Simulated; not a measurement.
A set of 12 reactions (group exchange), with CCSD(T)/CBS values in kJ/mol:

```json
{"reaction": "`C[C](=O)[GeH3]` + `N[SiH](S)Cl` → `C[Si](N)(S)Cl` + `O=[CH][GeH3]`", "ΔE": "-17.1"}
{"reaction": "`C=COC[SiH3]` + `BC(C)F` → `BC(F)C[SiH3]` + `C=COC`", "ΔE": "-10.7"}
{"reaction": "`COCC[SiH3]` + SiH₄ → `[SiH3]CC[SiH3]` + CH₃OH", "ΔE": "-55.3"}
{"reaction": "`[SiH3][Se][GaH2]` + CH₃NH₂ → `NC[Se][SiH3]` + `[GaH3]`", "ΔE": "163.0"}
{"reaction": "`C=[C](Cl)[GeH3]` + `CC` → `C=C(Cl)CC` + GeH₄", "ΔE": "10.5"}
{"reaction": "`CB[SiH](C)N` + `C=CC(=O)OC` → `C=CC(=O)OCC` + `CB[SiH2]N`", "ΔE": "31.7"}
{"reaction": "`[NH2][AlH][O]C[SiH3]` + `[CH3][GeH2][SH]` → `[SiH3][CH2][GeH2][SH]` + `C[O][AlH][NH2]`", "ΔE": "-21.4"}
{"reaction": "`[SiH3][CH2][ZnH]` + `CCC(N)=O` → `CC[C](=O)[ZnH]` + `NC[SiH3]`", "ΔE": "148.6"}
{"reaction": "`[SiH3][Se][GaH2]` + `[Cl][GaH2]` → `[SiH3][Se][GaH][Cl]` + `[GaH3]`", "ΔE": "11.1"}
{"reaction": "`O=C[Te]CS` + `C[SiH2]O` → `C[SiH](O)CS` + `O=C[TeH]`", "ΔE": "-33.5"}
{"reaction": "`N#CCB(N)O` + `CCN` → `NB(N)O` + `CCCC#N`", "ΔE": "-97.9"}
{"reaction": "`CC[SiH2][GaH2]` + `C[SiH2]N` → `N[SiH2][CH2][GaH2]` + `CC[SiH3]`", "ΔE": "7.5"}
```

Computed with an electronic-structure code on PBE0-D4/def2-TZVP structures; ΔE is electronic, products minus reactants. CBS: MP2 limit from def2 TZ/QZ plus the TZ coupled-cluster correction, frozen cores. This one scheme is used for every species. Functionals use def2-TZVPP. B3LYP here is the variant with VWN-RPA as its local correlation; programs differ in this. Elements past krypton have def2 core potentials. For Ga, Ge, Se, Te outer-core shells are correlated without core-valence functions, which leaves a few kJ/mol of doubt a bond. Scalar relativity is left out up to krypton. Each species was taken in one conformer, which may not be the lowest.

Q: Give the mean, mean absolute and largest difference (level minus CCSD(T)/CBS, kJ/mol) for: PBE-D4, r2SCAN-D4, PBE0-D4, B2PLYP, PBE, PBE0, B3LYP, HF/def2-TZVPP, MP2/def2-TZVPP, CCSD/def2-TZVPP, CCSD(T)/def2-TZVPP, HF/def2-QZVPP, SCS-MP2/def2-QZVPP, HF/CBS(def2). (An estimate is asked.)

A: the program gave:
| level | mean | mean absolute | largest |
| --- | --- | --- | --- |
| PBE-D4 | 1.4 | 5.0 | 13.9 |
| r2SCAN-D4 | 1.4 | 4.7 | 11.9 |
| PBE0-D4 | 0.9 | 4.3 | 11.1 |
| B2PLYP | 1.4 | 2.2 | 6.5 |
| PBE | 2.4 | 4.9 | 14.1 |
| PBE0 | 1.8 | 4.2 | 11.0 |
| B3LYP | 2.5 | 4.1 | 9.4 |
| HF/def2-TZVPP | 1.9 | 6.2 | 14.5 |
| MP2/def2-TZVPP | -0.5 | 3.1 | 11.9 |
| CCSD/def2-TZVPP | -0.4 | 1.8 | -6.5 |
| CCSD(T)/def2-TZVPP | -0.5 | 1.9 | -5.7 |
| HF/def2-QZVPP | 1.8 | 6.2 | 14.1 |
| SCS-MP2/def2-QZVPP | -0.3 | 2.0 | -5.7 |
| HF/CBS(def2) | 1.7 | 6.2 | 14.0 |

The largest T1 diagnostic in the set is 0.016, for `CC[C](=O)[ZnH]` (customary mark 0.02).

CCSD(T)/CBS is a level of theory with its own doubt, and the functionals carry their triple-zeta basis error, so these figures describe this set and don't rank the functionals.

Wall-clock times of runs on species here (4 to 15 atoms): PBE-D4/def2-TZVPP single point (46 runs), 0.5 to 7 s each on 2 to 4 threads, plus one NVIDIA H100 GPU for 2 of the runs; r2SCAN-D4/def2-TZVPP single point (46 runs), 1.1 to 10 s each on 2 to 4 threads, plus one NVIDIA H100 GPU for 2 of the runs; CCSD(T)/def2-QZVPP single point (9 runs), 12 s to 4.8 min each on 2 to 4 threads, plus one NVIDIA H100 GPU for 3 of the runs; PBE0-D4/def2-TZVP vibrational analysis (39 runs), 6 s to 5.4 min each on 2 to 4 threads, plus one NVIDIA H100 GPU for one of the runs. They ran on various AMD EPYC, Arm Neoverse and Intel Xeon processors (where recorded). Some hosts and some GPUs were shared with other jobs. The program was a development build.
